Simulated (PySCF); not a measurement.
**Distorted geometries of ReO3(CH3)**

ReO3(CH3) (singlet). PySCF 2.14.0, RKS r2SCAN, Re def2-SVP with ECP60, O def2-SVP, C def2-SVP, H def2-SVP; non-relativistic Hamiltonian with scalar-relativistic core potentials where named; density fitting; no spin-orbit coupling. Relaxed geometry:

```xyz
8

Re    0.0366   -0.0366    0.0366
O     0.9843    1.0250    0.9843
O    -1.0250   -0.9843    0.9843
O     0.9843   -0.9843   -1.0250
C    -1.1591    1.1591   -1.1591
H    -1.7932    0.5187   -1.7932
H    -1.7932    1.7932   -0.5187
H    -0.5187    1.7932   -1.7932
```

Question: Order these distorted geometries by energy above the relaxed one, lowest first.
A.
```xyz
8

Re    0.0097    0.0044    0.0819
O     1.0570    0.9515    1.1743
O    -1.1142   -1.0174    1.0442
O     0.9580   -0.9260   -0.9505
C    -1.1499    1.3531   -1.3834
H    -1.7253    0.2939   -1.8109
H    -1.8446    1.8572   -0.5274
H    -0.4747    1.7672   -1.9122
```
B.
```xyz
8

Re    0.0430   -0.0424    0.0423
O     0.9840    1.0563    0.9777
O    -1.0411   -0.9945    0.9961
O     0.9873   -0.9855   -0.9973
C    -1.1358    1.1246   -1.1749
H    -1.8037    0.5273   -1.7835
H    -1.8171    1.7862   -0.5165
H    -0.5006    1.8120   -1.8279
```
C.
```xyz
8

Re    0.0482   -0.1799   -0.1190
O     1.0115    1.0512    0.9478
O    -1.3413   -0.9011    1.0736
O     1.0848   -0.8323   -0.7476
C    -0.9714    1.1968   -1.3219
H    -1.9630    0.5876   -1.7822
H    -1.6835    1.8065   -0.5742
H    -0.4693    1.5551   -1.7604
```

Answer: B (0.11 eV), A (2.13 eV), C (12.67 eV).

Question: Which forces (eV/Å) act in the one that lies 12.67 eV up?

Answer: 
```
Re  -34.08  25.65  28.81
O    -2.88  -3.55  -3.19
O     4.34   0.90  -4.15
O    32.28 -22.48 -20.81
C   -26.96 -17.89  20.98
H     3.03   1.39   0.24
H     2.29  -0.82  -1.27
H    21.97  16.81 -20.61
```
Forces carry noise of the integration grid, about 0.01 to 0.03 eV/Å.

No frequency check is given that shows the relaxed geometry to be a minimum.

Cost: 4 timed runs behind this (inputs of 8 atoms) took 5.7 to 51 s of wall time each, on 2 threads of Intel Xeon 6975P-C (Granite Rapids). The hosts were shared, so the times are rough.
